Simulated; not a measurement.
Values are calculated unless marked as measured or tabulated.
All-electron atom: Es2+ in [Rn] 5f10.5 7s0.5 (fractional occupations, a model configuration). Level of theory: Dirac Kohn-Sham, PBEsol, spin-unpolarised, spherical densities, finite nucleus; open shells are shared between the two j in proportion to 2j + 1; Fermi nuclear charge, rms radius 5.85 fm (estimated from 0.836 A^(1/3) + 0.57 fm) (a radial shooting solver on a logarithmic mesh with Libxc functionals).

Spin-orbit splittings of the eigenvalues, e(l+1/2) - e(l-1/2), with zeta = 2 splitting/(2l+1) and mean radii in bohr:

\begin{tabular}{lrrrrr}
shell & occ. & splitting (eV) & zeta (eV) & <r> j=l-1/2 & <r> j=l+1/2 \\ \hline
2p & 6 & 5546 & 3697 & 0.04025 & 0.05149 \\
3p & 6 & 1302 & 868.1 & 0.1229 & 0.1430 \\
3d & 10 & 252.3 & 100.9 & 0.1227 & 0.1285 \\
4p & 6 & 352.0 & 234.6 & 0.2809 & 0.3194 \\
4d & 10 & 62.85 & 25.14 & 0.3133 & 0.3244 \\
4f & 14 & 17.35 & 4.956 & 0.3076 & 0.3129 \\
5p & 6 & 90.55 & 60.36 & 0.5961 & 0.6773 \\
5d & 10 & 13.44 & 5.376 & 0.7421 & 0.7700 \\
5f & 10.5 & 1.848 & 0.5281 & 1.104 & 1.141 \\
6p & 6 & 14.25 & 9.498 & 1.415 & 1.676 \\
\end{tabular}

The run behind this took 0.19 s on one thread of Arm Neoverse V2. The host was shared, so the time is rough.
